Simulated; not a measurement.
All-electron atom: the nobelium ion No+ in [Rn] 5f14 7s1.

Method: non-relativistic Kohn-Sham, PBE, spin-polarised, spherical densities, point nucleus; open shells are filled with parallel spins first (spin-orbit coupling, left out, can overturn this in heavy ions); relativity is left out, which matters for an element this heavy; computed with a radial shooting solver on a logarithmic mesh with Libxc functionals.

Energy parts (hartree):
part                       energy
total                 -32794.3841
kinetic                32788.4246
electron-nucleus      -77830.0012
Hartree                12763.9277
exchange-correlation    -516.7351

Orbitals (lengths in bohr, moments of r in powers of bohr; r(max) is where P^2 peaks):
| orbital | occ. | eigenvalue (hartree) | <r^4> | <r> | r(max) |
|---|---|---|---|---|---|
| 1s up | 1 | -4573.989 | 2.161e-07 | 0.01481 | 0.009840 |
| 1s down | 1 | -4573.989 | 2.161e-07 | 0.01481 | 0.009840 |
| 2s up | 1 | -809.8967 | 0.00003324 | 0.06176 | 0.05309 |
| 2s down | 1 | -809.8966 | 0.00003324 | 0.06176 | 0.05309 |
| 2p up | 3 | -786.3440 | 0.00002048 | 0.05201 | 0.04103 |
| 2p down | 3 | -786.3439 | 0.00002048 | 0.05201 | 0.04103 |
| 3s up | 1 | -210.8684 | 0.001035 | 0.1525 | 0.1426 |
| 3s down | 1 | -210.8683 | 0.001035 | 0.1525 | 0.1426 |
| 3p up | 3 | -199.0744 | 0.0008881 | 0.1443 | 0.1333 |
| 3p down | 3 | -199.0744 | 0.0008881 | 0.1443 | 0.1333 |
| 3d up | 5 | -177.0341 | 0.0005542 | 0.1245 | 0.1034 |
| 3d down | 5 | -177.0341 | 0.0005542 | 0.1245 | 0.1034 |
| 4s up | 1 | -55.88829 | 0.01853 | 0.3196 | 0.3068 |
| 4s down | 1 | -55.88814 | 0.01853 | 0.3196 | 0.3068 |
| 4p up | 3 | -50.23928 | 0.01863 | 0.3173 | 0.3026 |
| 4p down | 3 | -50.23913 | 0.01863 | 0.3173 | 0.3026 |
| 4d up | 5 | -39.65117 | 0.01831 | 0.3100 | 0.2887 |
| 4d down | 5 | -39.65103 | 0.01831 | 0.3100 | 0.2887 |
| 4f up | 7 | -24.81558 | 0.01617 | 0.2905 | 0.2400 |
| 4f down | 7 | -24.81547 | 0.01617 | 0.2905 | 0.2400 |
| 5s up | 1 | -12.23356 | 0.2963 | 0.6426 | 0.6140 |
| 5s down | 1 | -12.23337 | 0.2963 | 0.6426 | 0.6140 |
| 5p up | 3 | -9.90299 | 0.3473 | 0.6641 | 0.6276 |
| 5p down | 3 | -9.90279 | 0.3472 | 0.6641 | 0.6276 |
| 5d up | 5 | -5.74821 | 0.5219 | 0.7213 | 0.6599 |
| 5d down | 5 | -5.74791 | 0.5218 | 0.7213 | 0.6599 |
| 6s up | 1 | -1.70592 | 8.967 | 1.486 | 1.331 |
| 6s down | 1 | -1.70336 | 8.888 | 1.484 | 1.331 |
| 6p up | 3 | -1.08592 | 16.04 | 1.689 | 1.463 |
| 6p down | 3 | -1.08164 | 15.69 | 1.683 | 1.462 |
| 5f up | 7 | -0.80019 | 2.720 | 0.9711 | 0.7563 |
| 5f down | 7 | -0.79921 | 2.680 | 0.9699 | 0.7562 |
| 7s up | 1 | -0.30373 | 520.2 | 4.098 | 3.637 |

The highest occupied level is 7s up at -8.265 eV. Spin moment in Bohr magnetons: 1. Summed over all electrons, <r^2> = 72.54 bohr^2, which gives a Langevin (diamagnetic) susceptibility term of -57.4 x 10^-6 cm^3/mol. The density falls to 0.001 e/bohr^3 at r = 4.58 bohr. The spin density at the nucleus is 11.47 e/bohr^3 (1s 0.02, 2s 0.01, 3s 0.00, 4s 0.00, 5s 0.00, 6s -0.27, 7s 11.70).

Run time: the run behind this took 0.54 s on one thread (processor not recorded).
